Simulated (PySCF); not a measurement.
Isomers of C6H14SSi2.

All values: PBE0/pcSseg-1 (PySCF) at GFN2-xTB geometries, gas phase, one conformer each.

Question: Rank by the lowest IAO charge on any atom, highest value first.
A. `[CH3:1][C:2]#[C:3][CH2:4][SiH2:5][SiH2:6][S:7][CH2:8][CH3:9]` with C3–C4–Si5–Si6 -172°, C4–Si5–Si6–S7 -150°, Si5–Si6–S7–C8 -162°, Si6–S7–C8–C9 -69°
B. `[CH3:1][C:2]#[C:3][CH2:4][CH2:5][SiH2:6][S:7][CH2:8][SiH3:9]` with C3–C4–C5–Si6 63°, C4–C5–Si6–S7 175°, C5–Si6–S7–C8 -176°, Si6–S7–C8–Si9 179°
C. `[CH3:1][C:2]#[C:3][SiH2:4][CH2:5][SiH2:6][S:7][CH2:8][CH3:9]` with C3–Si4–C5–Si6 -170°, Si4–C5–Si6–S7 -60°, C5–Si6–S7–C8 157°, Si6–S7–C8–C9 71°
D. `[CH:1]#[C:2][C@@:3]([CH3:4])([CH2:5][SiH2:6][CH3:7])[S:8][SiH3:9]` with C2–C3–C5–Si6 -62°, C3–C5–Si6–C7 166°, C2–C3–S8–Si9 50°

Answer: A (-0.536 e), B (-0.617 e), D (-0.712 e), C (-0.823 e).

Question: Rank by the highest IAO charge on any atom, highest value first.
A. `[CH3:1][C:2]#[C:3][SiH2:4][CH2:5][SiH2:6][S:7][CH2:8][CH3:9]` with C3–Si4–C5–Si6 -170°, Si4–C5–Si6–S7 -60°, C5–Si6–S7–C8 157°, Si6–S7–C8–C9 71°
B. `[CH3:1][CH2:2][S:3][SiH2:4][CH2:5][CH2:6][C:7]#[C:8][SiH3:9]` with C1–C2–S3–Si4 72°, C2–S3–Si4–C5 165°, S3–Si4–C5–C6 54°, Si4–C5–C6–C7 180°
C. `[CH:1]#[C:2][C@@:3]([CH3:4])([CH2:5][SiH2:6][CH3:7])[S:8][SiH3:9]` with C2–C3–C5–Si6 -62°, C3–C5–Si6–C7 166°, C2–C3–S8–Si9 50°
D. `[CH3:1][C:2]#[C:3][CH2:4][CH2:5][SiH2:6][S:7][CH2:8][SiH3:9]` with C3–C4–C5–Si6 63°, C4–C5–Si6–S7 175°, C5–Si6–S7–C8 -176°, Si6–S7–C8–Si9 179°
E. `[CH3:1][C:2]#[C:3][CH2:4][SiH2:5][SiH2:6][S:7][CH2:8][CH3:9]` with C3–C4–Si5–Si6 -172°, C4–Si5–Si6–S7 -150°, Si5–Si6–S7–C8 -162°, Si6–S7–C8–C9 -69°
F. `[SiH3:1][CH2:2][C@@H:3]1[CH2:4][C@@:5]12[CH2:6][C@@H:7]2[S:8][SiH3:9]` with Si1–C2–C3–C4 157°, C6–C7–S8–Si9 -156°

Answer: A (+0.784 e), C (+0.759 e), D (+0.702 e), B (+0.683 e), F (+0.603 e), E (+0.498 e).

All values together:

```csv
SMILES,μ (D),HOMO (eV),LUMO (eV),lowest IAO charge (e),highest IAO charge (e),lowest Hirshfeld charge (e),highest Hirshfeld charge (e)
CC#CCC[SiH2]SC[SiH3],1.76,-6.69,0.09,-0.617 (C),+0.702 (Si),-0.160 (C),+0.314 (Si)
CC#C[SiH2]C[SiH2]SCC,1.61,-6.69,0.07,-0.823 (C),+0.784 (Si),-0.244 (C),+0.346 (Si)
C#C[C@@](C)(C[SiH2]C)S[SiH3],1.12,-6.88,-0.14,-0.712 (C),+0.759 (Si),-0.211 (C),+0.345 (Si)
CCS[SiH2]CCC#C[SiH3],2.28,-6.87,0.01,-0.523 (C),+0.683 (Si),-0.183 (C),+0.331 (Si)
C=C(C)[C@@H]1C[SiH2][C@H]1S[SiH3],1.73,-6.60,-0.26,-0.534 (C),+0.745 (Si),-0.161 (C),+0.348 (Si)
[SiH3]C[C@@H]1C[C@@]12C[C@@H]2S[SiH3],1.61,-6.75,0.26,-0.525 (C),+0.603 (Si),-0.152 (C),+0.315 (Si)
CC#CC[SiH2][SiH2]SCC,1.38,-6.70,-0.51,-0.536 (C),+0.498 (Si),-0.143 (C),+0.264 (Si)
```

Conformers: `[CH3:1][C:2]#[C:3][CH2:4][CH2:5][SiH2:6][S:7][CH2:8][SiH3:9]` with C3–C4–C5–Si6 63°, C4–C5–Si6–S7 175°, C5–Si6–S7–C8 -176°, Si6–S7–C8–Si9 179°; `[CH3:1][C:2]#[C:3][SiH2:4][CH2:5][SiH2:6][S:7][CH2:8][CH3:9]` with C3–Si4–C5–Si6 -170°, Si4–C5–Si6–S7 -60°, C5–Si6–S7–C8 157°, Si6–S7–C8–C9 71°; `[CH:1]#[C:2][C@@:3]([CH3:4])([CH2:5][SiH2:6][CH3:7])[S:8][SiH3:9]` with C2–C3–C5–Si6 -62°, C3–C5–Si6–C7 166°, C2–C3–S8–Si9 50°; `[CH3:1][CH2:2][S:3][SiH2:4][CH2:5][CH2:6][C:7]#[C:8][SiH3:9]` with C1–C2–S3–Si4 72°, C2–S3–Si4–C5 165°, S3–Si4–C5–C6 54°, Si4–C5–C6–C7 180°; `[CH2:1]=[C:2]([CH3:3])[C@@H:4]1[CH2:5][SiH2:6][C@H:7]1[S:8][SiH3:9]` with C1–C2–C4–C5 67°, Si6–C7–S8–Si9 -169°, C2–C4–C5–Si6 -141°, C4–C5–Si6–C7 14°, C5–Si6–C7–S8 -133°, C2–C4–C7–Si6 140°; `[SiH3:1][CH2:2][C@@H:3]1[CH2:4][C@@:5]12[CH2:6][C@@H:7]2[S:8][SiH3:9]` with Si1–C2–C3–C4 157°, C6–C7–S8–Si9 -156°; `[CH3:1][C:2]#[C:3][CH2:4][SiH2:5][SiH2:6][S:7][CH2:8][CH3:9]` with C3–C4–Si5–Si6 -172°, C4–Si5–Si6–S7 -150°, Si5–Si6–S7–C8 -162°, Si6–S7–C8–C9 -69°.

Run times: 7 timed runs behind this (PBE0/pcSseg-1 NMR shielding; inputs of 23 atoms) took 69 s to 3.2 min of wall time each (median 1.7 min), on one thread of various Arm Neoverse and Intel Xeon processors. The hosts were shared with other jobs, which can slow a run.
